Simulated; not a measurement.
The numbers below are computed, except where a source is named.
The livermorium ion Lv+, configuration [Kr] 4d10 4f14 5s2 5p5 5d10 5f14 6s2 6p6 6d10 7s2 7p4 (not the ground configuration). Code: a radial shooting solver on a logarithmic mesh with Libxc functionals. Model: scalar-relativistic Kohn-Sham, r2SCAN, spin-unpolarised, spherical densities, finite nucleus; meta-GGA in the generalised Kohn-Sham scheme; Fermi nuclear charge, rms radius 6.12 fm (estimated from 0.836 A^(1/3) + 0.57 fm).

Unscreened Slater integrals over Kohn-Sham orbitals (cm^-1).

F0(7p,7p): 73665
F2(7p,7p): 40355
F0(7p,7s): 84157
G1(7p,7s): 41795
F0(7p,6d): 89510
F2(7p,6d): 31271
G1(7p,6d): 12269
G3(7p,6d): 10353
F0(7p,6p): 92313
F2(7p,6p): 23760
G0(7p,6p): 3625.7
G2(7p,6p): 5110.4
F0(7s,7s): 104690
F0(7s,6d): 118400
G2(7s,6d): 37785
F0(7s,6p): 125380
G1(7s,6p): 15938
F0(6d,6d): 146090
F2(6d,6d): 78764
F4(6d,6d): 53566
F0(6d,6p): 163010
F2(6d,6p): 83168
G1(6d,6p): 95793
G3(6d,6p): 60917
F0(6p,6p): 190260
F2(6p,6p): 104440

Derived for the open shells (J is the average intra-shell exchange parameter used in DFT+U). 7p: J = F2/5 = 8071 cm^-1.

Time and hardware: the calculation behind this took 0.13 s (wall time) on one thread (processor not recorded).
